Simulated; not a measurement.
Input (CCSD(T)/def2-TZVPPD):
A basis named .json is the Basis Set Exchange file of that set.

Input:
```yaml
crystal:
  periodic: [false, false, false]
  atoms:
    - {symbol: Mo, position_ang: [0.00012306, -0.00274550, -0.04528548]}
    - {symbol: H, position_ang: [1.38830734, 0.05997238, 0.95463428]}
    - {symbol: H, position_ang: [-1.39347596, 0.05533854, 0.94735578]}
basis:
  gaussian:
    orbitals: def2-TZVPPD.json
magnetization: {spin_polarized: true, initial_magnetization: 4}
correlation: {method: ccsd_t, electrons: outside_noble_gas}
```

Output:

```
Functional definition: HF
integrals: 0.13 GiB planned
554 factors; integrals over basis functions are off by at most 6.8e-4 eV
mean field: 0.16 GiB planned
mean field evaluation 1: about -1867.1519 eV, gradient 1.2e1 eV
mean field evaluation 2: about -1867.1538 eV, gradient 1.2e1 eV
mean field evaluation 4: about -1868.2651 eV, gradient 2.2e0 eV
mean field evaluation 8: about -1868.3939 eV, gradient 2.8e-1 eV
mean field evaluation 16: about -1866.3636 eV, gradient 2.6e0 eV
mean field evaluation 32: about -1866.5153 eV, gradient 6.2e-4 eV
mean field evaluation 64: about -1866.5338 eV, gradient 8.8e-1 eV
mean field evaluation 96: about -1866.7734 eV, gradient 1.1e-3 eV
mean field evaluation 128: about -1866.7299 eV, gradient 2.4e0 eV
mean field evaluation 160: about -1865.6296 eV, gradient 6.5e-1 eV
mean field evaluation 192: about -1865.5462 eV, gradient 5.8e-1 eV
mean field evaluation 224: about -1866.7203 eV, gradient 2.6e-1 eV
mean field evaluation 256: about -1864.5709 eV, gradient 5.7e-4 eV
mean field evaluation 288: about -1863.3402 eV, gradient 2.1e-1 eV
mean field evaluation 320: about -1865.6788 eV, gradient 1.1e0 eV
mean field evaluation 352: about -1866.7727 eV, gradient 3.1e-2 eV
mean field evaluation 384: about -1866.4170 eV, gradient 2.2e-1 eV
mean field evaluation 416: about -1865.6573 eV, gradient 8.2e-1 eV
mean field evaluation 448: about -1865.5926 eV, gradient 2.8e-1 eV
mean field evaluation 480: about -1866.0371 eV, gradient 2.7e0 eV
mean field evaluation 512: about -1867.6020 eV, gradient 3.2e0 eV
mean field evaluation 544: about -1865.7591 eV, gradient 9.0e-5 eV
mean field -1868.39798249 eV, -68.6623594110 hartree, gradient 2.7e-6 eV, S^2 6.098343; 13 other end points of the search recorded, 0 dependent functions left out
determinant -1868.39798249 eV, -68.6623594110 hartree, with singles and doubles -1872.90693303 eV, -68.8280602870 hartree
determinant -1866.77343995 eV, -68.6026585736 hartree, with singles and doubles -1871.04807327 eV, -68.7597484507 hartree
determinant -1866.51530634 eV, -68.5931723383 hartree, with singles and doubles -1870.79524003 eV, -68.7504570005 hartree
determinant -1866.41296677 eV, -68.5894114285 hartree, with singles and doubles -1870.74386321 eV, -68.7485689373 hartree
determinant -1866.39419190 eV, -68.5887214650 hartree, with singles and doubles -1870.70158077 eV, -68.7470150861 hartree
determinant -1865.75914900 eV, -68.5653840687 hartree, with singles and doubles -1870.06310991 eV, -68.7235517150 hartree
determinant -1865.64043577 eV, -68.5610214380 hartree, with singles and doubles -1869.90579052 eV, -68.7177703339 hartree
determinant -1865.59821343 eV, -68.5594697956 hartree, with singles and doubles -1869.88559760 eV, -68.7170282577 hartree
4 core orbitals not correlated
reference -1868.39798249 eV, -68.6623594110 hartree; 6, 2 occupied and 80, 84 virtual orbitals, 554 factors
second order -3.84823803 eV of doubles, -0.00000000 eV of singles
coupled cluster: 0.34 GiB planned
cycle   1  -4.41214687 eV  change   -3.7e-1 eV  update   2.5e-2
cycle   2  -4.42943480 eV  change   -1.7e-2 eV  update   8.9e-3
cycle   3  -4.43661331 eV  change   -7.2e-3 eV  update   5.0e-3
cycle   4  -4.44177212 eV  change   -5.2e-3 eV  update   2.2e-3
cycle   5  -4.44419903 eV  change   -2.4e-3 eV  update   1.1e-3
cycle   6  -4.44486164 eV  change   -6.6e-4 eV  update   4.5e-4
cycle   7  -4.44493898 eV  change   -7.7e-5 eV  update   2.1e-4
cycle   8  -4.44494653 eV  change   -7.6e-6 eV  update   8.9e-5
cycle   9  -4.44495268 eV  change   -6.1e-6 eV  update   3.6e-5
cycle  10  -4.44496450 eV  change   -1.2e-5 eV  update   1.5e-5
cycle  11  -4.44497175 eV  change   -7.3e-6 eV  update   6.6e-6
cycle  12  -4.44497395 eV  change   -2.2e-6 eV  update   2.6e-6
coupled cluster: 0.34 GiB planned
perturbative correction -0.16714454 eV, -0.0061424485 hartree
Total energy: -1873.01010099 eV, -68.8318516394 hartree
```

The spin state was set by rule; other spins were not relaxed.
